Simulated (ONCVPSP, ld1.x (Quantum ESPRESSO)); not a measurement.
Hardness and transferability of assorted potentials

Generated with ld1.x 7.5 (TM, RRKJ, ultrasoft, PAW), atompaw 4.2 or ONCVPSP 4.0.1. The cutoff is in Ry: for ld1.x and atompaw files where the sum of valence levels is converged to 10 mRy in a Bessel basis, for ONCV files where the hardest occupied wave has 1 mHa per electron of residual kinetic energy. The error is the largest all-electron minus pseudo excitation energy over each file’s own four to seven test configurations (ionisations up to +4, promotions, holes and added fractions of an electron), all of which were solved. The labels leave out finer settings (local radius, basis sizes, second energies), which also bear on the numbers. Spin-polarised tests are not counted. The rows are a selection from randomly drawn settings: files with unsolved tests, undetermined cutoffs or missed reference levels are left out.

A true bound ghost makes a file unfit for plane-wave use even where its test errors are small: the radial tests pick states by their node count and pass the ghost by.

```csv
element,potential,cutoff (Ry),largest error (meV),bound ghosts
Ga,"TM, BLYP, scalar-relativistic, rc 1.60/2.30 (sp), local smoothed, core correction yes, reference 4s2 4p0.5",15,-120,none
Pr,"TM, PBEsol, fully relativistic, rc 3.95/3.60/2.60 (spd), local s, core correction no, reference 5d1 6s1.5 6p0.5",12,+147,none
Hf,"ultrasoft, PBEsol, non-relativistic, rc 3.60/3.10/2.20 (spd), local smoothed, core correction yes, reference 5d2 6s1 6p0",18,-361,none
Tl,"TM, LDA (PZ), scalar-relativistic, rc 2.15/2.30/2.35 (spd), local s, core correction no, reference 6s2 6p0",21,+286,d
```

Problem. Fill in the row for Nb: ONCV, PBE, scalar-relativistic, rc 1.95/2.00/1.65 (spd), local d, core correction yes, reference 4s2 4p6 4d4 5s0.5 5p0.5, qcut 6.9/6.4/5.6, projectors 2/2/0.

Solution. cutoff 35 Ry, largest error -2.9 meV, bound ghosts: none.

Problem. Fill in the row for Pa: TM, PBE, scalar-relativistic, rc 3.35/3.15/2.85/1.25 (spdf), local s, core correction no, reference 5f2 6d1 7s1.75 7p0.25.

Solution. cutoff 110 Ry, largest error -387 meV, bound ghosts: p.

Problem. Fill in the row for Fe: TM semilocal, LDA (PZ), scalar-relativistic, rc 2.35/3.35/1.60/3.65 (spdf), local s, core correction no, reference 3d6.5 4s1.5 4p0.

Solution. cutoff 100 Ry, largest error -146 meV, bound ghosts: none.

Run times: 7 timed runs behind this took 2.4 to 6.1 s of wall time each (median 3 s), on one thread (processor not recorded). For example: ONCVPSP, 3.1 s.
